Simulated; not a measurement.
Molecular dynamics of BFH$_{4}$O$_{2}$

Input file:

```yaml
crystal:
  periodic: [false, false, false]
  atoms:
    - { symbol: B, position_ang: [-0.06872, 0.141225, -0.00091] }
    - { symbol: O, position_ang: [0.06976, -0.096956, 1.572919] }
    - { symbol: H, position_ang: [-0.821984, -0.248489, 1.93685] }
    - { symbol: O, position_ang: [0.873054, -0.503625, -0.76201] }
    - { symbol: H, position_ang: [1.725923, -0.579543, -0.314392] }
    - { symbol: F, position_ang: [-1.360474, 0.058365, -0.385487] }
    - { symbol: H, position_ang: [0.225781, 1.502505, 0.207049] }
    - { symbol: H, position_ang: [0.167259, 1.055417, 1.166682] }
basis:
  gaussian: { orbitals: "6-31G*" }
hamiltonian:
  xc: b3lyp
  dispersion: d4
md:
  timestep: 0.5
  n_steps: 200
  ensemble: nve
  temperature: 100.0
  initial_velocities: maxwell_boltzmann
  seed: 4455
```

Command:

```bash
$ dft run input.yaml --threads 1 --pin off --max-ram 2048MiB --backend cpu --events-out ev --progress --plain --runs-dir out
```

It starts at the highest image of a converged band. Of that band: The profile has 2 maxima (images 6, 9) with wells between them (image 7): this band takes more than one step, which may be the mechanism or a detour left from its start path. Neighbouring images differ by up to 1.5 eV, so the band resolves the path poorly. A vibrational analysis at the climbing image gives one clearly imaginary mode, 1508i cm⁻¹: a first-order saddle point.

Output, in part (step lines, the closing report, with atoms numbered from 0):

```
md step     0: t =     0.00 fs  T =   100.0 K  F+E_penalty+E_count = -7553.71413621 eV  E_kin = 0.077556 eV  conserved = -7553.63658021 eV  (24 SCF iters)
md step     1: t =     0.50 fs  T =    98.7 K  F+E_penalty+E_count = -7553.71312105 eV  E_kin = 0.076550 eV  conserved = -7553.63657118 eV  (30 SCF iters)
md step     2: t =     1.00 fs  T =    95.0 K  F+E_penalty+E_count = -7553.71024226 eV  E_kin = 0.073700 eV  conserved = -7553.63654193 eV  (30 SCF iters)
md step     3: t =     1.50 fs  T =    89.6 K  F+E_penalty+E_count = -7553.70596715 eV  E_kin = 0.069465 eV  conserved = -7553.63650195 eV  (24 SCF iters)
md step     4: t =     2.00 fs  T =    83.1 K  F+E_penalty+E_count = -7553.70092972 eV  E_kin = 0.064466 eV  conserved = -7553.63646340 eV  (23 SCF iters)
md step     5: t =     2.50 fs  T =    76.5 K  F+E_penalty+E_count = -7553.69574071 eV  E_kin = 0.059305 eV  conserved = -7553.63643598 eV  (22 SCF iters)
md step     6: t =     3.00 fs  T =    70.2 K  F+E_penalty+E_count = -7553.69083632 eV  E_kin = 0.054413 eV  conserved = -7553.63642310 eV  (22 SCF iters)
md step     7: t =     3.50 fs  T =    64.5 K  F+E_penalty+E_count = -7553.68642218 eV  E_kin = 0.050000 eV  conserved = -7553.63642200 eV  (22 SCF iters)
[... lines left out ...]
Total energy: -7555.62900031 eV, -277.6642443721 hartree
Atom 0 at    -0.213734    -0.539427     0.146732 Å, force     1.577025     2.481690     2.253411 eV/Å
Atom 1 at    -0.088149    -0.727612     1.576378 Å, force    -0.824326    -0.942831    -2.216208 eV/Å
Atom 2 at    -0.980034    -0.881308     1.973505 Å, force     0.795017     0.287809    -0.363787 eV/Å
Atom 3 at     0.916854    -0.362220    -0.653445 Å, force    -1.407584    -1.079086     0.583416 eV/Å
Atom 4 at     1.687805    -0.836348    -0.313189 Å, force     0.046205     0.074767     0.167034 eV/Å
Atom 5 at    -1.344810     0.034257    -0.272864 Å, force    -0.186321    -0.822272    -0.423852 eV/Å
Atom 6 at     1.739536     9.192156    -1.869629 Å, force    -0.078232    -0.251579     0.176279 eV/Å
Atom 7 at     1.920748     9.774632    -2.278567 Å, force     0.078217     0.251504    -0.176292 eV/Å
Dipole moment:     0.013326    -0.368656     0.211707 e Å
```

The steps, from the saved trajectory:

```
time (fs)  T (K)  potential energy less start (eV)  conserved less start (meV/atom)
        0    100                             0.000                             0.00
        3     70                             0.023                             0.02
        6     45                             0.043                             0.02
        9     39                             0.047                             0.01
       12     26                             0.057                             0.02
       15     46                             0.042                             0.02
       18     94                             0.005                             0.01
       21    170                            -0.054                             0.06
       24    501                            -0.310                             0.08
       27   1298                            -0.929                             0.02
       30   2280                            -1.691                            -0.10
       33   2845                            -2.130                            -0.12
       36   2936                            -2.200                            -0.05
       39   2893                            -2.167                            -0.06
       42   2687                            -2.007                            -0.02
       45   2361                            -1.753                             0.04
       48   2225                            -1.647                             0.04
       51   2374                            -1.764                             0.00
       54   2651                            -1.979                            -0.04
       57   2825                            -2.114                            -0.03
       60   2867                            -2.146                            -0.01
       63   2805                            -2.099                            -0.04
       66   2573                            -1.918                            -0.03
       69   2326                            -1.726                             0.01
       72   2247                            -1.665                             0.04
       75   2398                            -1.782                             0.03
       78   2685                            -2.005                            -0.05
       81   2805                            -2.098                            -0.05
       84   2863                            -2.143                            -0.02
       87   2969                            -2.226                            -0.12
       90   2656                            -1.983                            -0.02
       93   2272                            -1.684                             0.05
       96   2240                            -1.660                             0.01
       99   2475                            -1.842                            -0.03
```

All steps were run. The conserved energy stayed within 0.15 meV per atom of its start (net change -0.037 meV per atom), so the integration is sound. The kinetic energy rose, since the run started high on the potential surface and went downhill. It ends in pieces (BFH2O2 + H2), so much of that is their flight and rotation, not heat. A run of 0.1 ps of so small a system gives no equilibrium averages. The orbitals stay closed-shell, which can raise the energy where a bond breaks towards radicals; this wasn't checked here.

Between its relaxed ends the band would form B1–H7, O2–H8 and break B1–O2, H7–H8. These pairs go: B1–H7 1.41 → 10.13 Å, O2–H8 1.23 → 11.37 Å, B1–O2 1.60 → 1.45 Å, H7–H8 1.06 → 0.73 Å. In the last frame they stand as before the step (other bonds may differ from the relaxed reactants and products). It ends as BFH2O2 + H2. Pairs count as bonded within 1.25 times the sum of covalent radii (0.12 Å more for H–H).

Last frame:

```xyz
8
Properties=species:S:1:pos:R:3
B -0.214 -0.539 0.147
O -0.088 -0.728 1.576
H -0.980 -0.881 1.974
O 0.917 -0.362 -0.653
H 1.688 -0.836 -0.313
F -1.345 0.034 -0.273
H 1.740 9.192 -1.870
H 1.921 9.775 -2.279
```

Time of the run: 7.4 min on 1 thread of Intel(R) Xeon(R) Platinum 8259CL CPU @ 2.50GHz (Skylake/Cascade Lake), with other jobs on the host, peak memory 0.14 GiB.
